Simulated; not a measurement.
Results of a calculation; reference values are marked as such.
Te+, configuration [Kr] 4d10 5s2 5p3.

Level of theory: scalar-relativistic Kohn-Sham, r2SCAN, spin-polarised, spherical densities, finite nucleus; open shells are filled with parallel spins first (spin-orbit coupling, left out, can overturn this in heavy ions); meta-GGA in the generalised Kohn-Sham scheme; Fermi nuclear charge, rms radius 4.7423 fm (a radial shooting solver on a logarithmic mesh with Libxc functionals).

Energy parts (eV):
part                       energy
total                 -184898.772
kinetic                193727.296
electron-nucleus      -446806.834
Hartree                 72967.985
exchange-correlation    -4787.218

Orbitals (lengths in bohr, moments of r in powers of bohr; <r^-3> diverges for s and p1/2):
orbital  occ.  eigenvalue (eV)      <r^4>      <r>   <1/r>  <r^-3>
1s up       1        -31693.54  2.877e-06  0.02782   55.57       -
1s down     1        -31693.40  2.877e-06  0.02782   55.57       -
2s up       1        -4884.234  0.0004929   0.1198   12.73       -
2s down     1        -4884.222  0.0004929   0.1198   12.73       -
2p up       3        -4382.410  0.0003563   0.1048   12.18    5396
2p down     3        -4382.325  0.0003563   0.1048   12.18    5396
3s up       1        -985.6957    0.02126   0.3214   4.560       -
3s down     1        -985.6256    0.02125   0.3214   4.559       -
3p up       3        -821.4610    0.02245   0.3198   4.330    1025
3p down     3        -821.3644    0.02244   0.3198   4.330    1025
3d up       5        -573.5512    0.01997   0.2968   4.087   140.5
3d down     5        -573.4512    0.01996   0.2968   4.087   140.5
4s up       1        -177.4991     0.6480   0.7657   1.815       -
4s down     1        -177.2647     0.6483   0.7662   1.813       -
4p up       3        -126.3545     0.9105   0.8218   1.659   192.1
4p down     3        -126.1513     0.9043   0.8218   1.658   191.7
4d up       5         -51.6566      2.213   0.9739   1.365   19.42
4d down     5         -51.3073      2.083   0.9662   1.372   19.58
5s up       1         -25.0722      34.18    2.053  0.6286       -
5s down     1         -21.9789      32.93    2.025  0.6431       -
5p up       3         -14.9843      71.92    2.451  0.5195   18.48
5p down     0         -11.5541      66.61    2.404  0.5318   19.81

The highest occupied level is 5p up at -14.984 eV. Summed over all electrons, <r^2> = 48.92 bohr^2, which gives a Langevin (diamagnetic) susceptibility term of -38.7 x 10^-6 cm^3/mol. Spin moment in Bohr magnetons: 3. The density falls to 0.001 e/bohr^3 at r = 4.21 bohr. The electron density at the nucleus is 2.349e+05 e/bohr^3 (large components only).

Run time: the calculation behind this took 0.28 s of wall time on one thread (processor not recorded).
